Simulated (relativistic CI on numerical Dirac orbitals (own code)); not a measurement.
# Fm⁴³⁺: computed level list

Method of calculation: Dirac-Coulomb-Breit CI, KLI orbitals optimised for each configuration, QED by a radiative potential, unscaled Slater integrals (own radial code, finite nucleus).

Configurations in the expansion (outside the closed core [Ar] 3d10): 4s2 4p6 4d10 4f11, 4s2 4p6 4d9 4f12, 4s2 4p6 4d10 4f10 5s, 4s2 4p6 4d8 4f13, 4s2 4p6 4d10 4f9 5s2, 4s2 4p6 4d10 4f10 5p, 4s2 4p5 4d10 4f12, 4s2 4p6 4d10 4f10 5d, 4s2 4p4 4d10 4f13, 4s 4p6 4d10 4f12, 4s2 4p5 4d9 4f13, 4p6 4d10 4f13, 4s 4p6 4d9 4f13, 4s 4p6 4d10 4f11 5s, 4s 4p5 4d10 4f13, 4p6 4d10 4f12 5s. Levels of other configurations are missing.

The lowest level is 4s2 4p6 4d10 4f11 4I°_15/2, with 79 % of that term; Hund's rules for 4s2 4p6 4d10 4f11 give 4I° with J = 15/2, in agreement.

```
No.         Configuration  Term     J  E (cm⁻¹)    %  Next component (%)  Landé g
  1     4s2 4p6 4d10 4f11   4I°  15/2         0   79              19 2K°    1.164
  2     4s2 4p6 4d10 4f11   2G°   9/2     39886   46              34 4F°    1.142
  3     4s2 4p6 4d10 4f11   2H°  11/2     55909   52              36 4G°    1.132
  4     4s2 4p6 4d10 4f11   2P°   3/2     64935   39              36 2D°    1.184
  5     4s2 4p6 4d10 4f11   2D°   5/2    114052   59              15 4D°    1.150
  6     4s2 4p6 4d10 4f11   2F°   7/2    140412   47              18 4D°    1.147
  7     4s2 4p6 4d10 4f11   4I°  13/2    149238   93               6 2K°    1.090
  8     4s2 4p6 4d10 4f11   2H°   9/2    186592   39              36 4F°    1.029
  9     4s2 4p6 4d10 4f11   4G°  11/2    197444   43              29 2H°    1.125
 10     4s2 4p6 4d10 4f11   4F°   7/2    200981   62              33 2G°    1.104
 11     4s2 4p6 4d10 4f11   4S°   3/2    206880   49              25 2D°    1.313
 12     4s2 4p6 4d10 4f11   2K°  15/2    209758   60              21 2L°    1.059
 13     4s2 4p6 4d10 4f11   4G°   9/2    225502   70              15 4F°    1.159
 14     4s2 4p6 4d10 4f11   2D°   5/2    233002   50              30 4F°    1.155
 15     4s2 4p6 4d10 4f11   2P°   1/2    243361   80              20 4D°    0.522
 16     4s2 4p6 4d10 4f11   2I°  13/2    250872   65              35 2K°    1.020
 17     4s2 4p6 4d10 4f11   2I°  11/2    258973   47              43 2H°    1.020
 18     4s2 4p6 4d10 4f11   4D°   3/2    264766   41              37 2D°    0.983
 19     4s2 4p6 4d10 4f11   2L°  17/2    266985  100                        1.052
 20     4s2 4p6 4d10 4f11   4D°   7/2    268817   67              13 4G°    1.291
 21     4s2 4p6 4d10 4f11   4G°   5/2    269295   36              33 2F°    0.879
 22     4s2 4p6 4d10 4f11   2H°   9/2    307046   63              26 2G°    0.965
 23     4s2 4p6 4d10 4f11   4I°  11/2    320946   64              27 2H°    1.013
 24     4s2 4p6 4d10 4f11   4I°   9/2    345492   40              33 2G°    0.973
 25     4s2 4p6 4d10 4f11   2G°   7/2    347214   77               8 2F°    0.945
 26     4s2 4p6 4d10 4f11   4F°   5/2    376039   46              37 2D°    1.027
 27     4s2 4p6 4d10 4f11   2P°   3/2    379271   30              30 4F°    1.128
 28     4s2 4p6 4d10 4f11   2K°  13/2    386380   59              35 2I°    0.986
 29     4s2 4p6 4d10 4f11   2G°   7/2    386750   55              34 4G°    0.948
 30     4s2 4p6 4d10 4f11   2L°  15/2    415304   78              21 2K°    0.963
 31     4s2 4p6 4d10 4f11   4D°   5/2    419719   30              29 4G°    0.964
 32     4s2 4p6 4d10 4f11   2D°   3/2    419897   40              30 4D°    0.999
 33     4s2 4p6 4d10 4f11   2F°   7/2    423546   52              27 4G°    1.115
 34     4s2 4p6 4d10 4f11   4D°   1/2    426997   80              20 2P°    0.126
 35     4s2 4p6 4d10 4f11   2H°  11/2    432973   49              45 2I°    1.017
 36     4s2 4p6 4d10 4f11   2F°   5/2    437845   65              23 2D°    0.982
 37     4s2 4p6 4d10 4f11   2G°   9/2    476380   61              26 2H°    1.021
 38     4s2 4p6 4d10 4f11   2H°   9/2    511528   44              26 2G°    0.934
 39     4s2 4p6 4d10 4f11   2D°   3/2    570508   56              15 4D°    0.885
 40     4s2 4p6 4d10 4f11   2F°   7/2    589725   83              12 2G°    1.117
 41     4s2 4p6 4d10 4f11   2F°   5/2    622617   63              17 4G°    0.878
 42  4s2 4p6 4d10 4f10 5s    6I  17/2   2582747   57               34 4K    1.227
 43  4s2 4p6 4d10 4f10 5s    4I  15/2   2605368   40               24 2K    1.124
 44  4s2 4p6 4d10 4f10 5s    4G  11/2   2644605   48               21 6F    1.254
 45  4s2 4p6 4d10 4f10 5s    2D   5/2   2657983   26               25 4P    1.367
```

Energies count from the lowest computed level; ° marks odd parity.

The mean weight of the leading LS term, summed over parents, in these 45 levels is 56 %, and that of the leading jj configuration (from the same eigenvectors) 93 %, so jj coupling describes them better and the LS labels are nominal.

At this charge energies of transitions that change n are usually good to better than 1 %, and those within a shell (Δn = 0) to a few per cent.

LS names give the leading component of a level, which can be under half, so a name can repeat, a term be missing and a line seem to break the LS rules.

Time and hardware: the run behind this needed 2.5 s of wall time on one thread (processor not recorded).
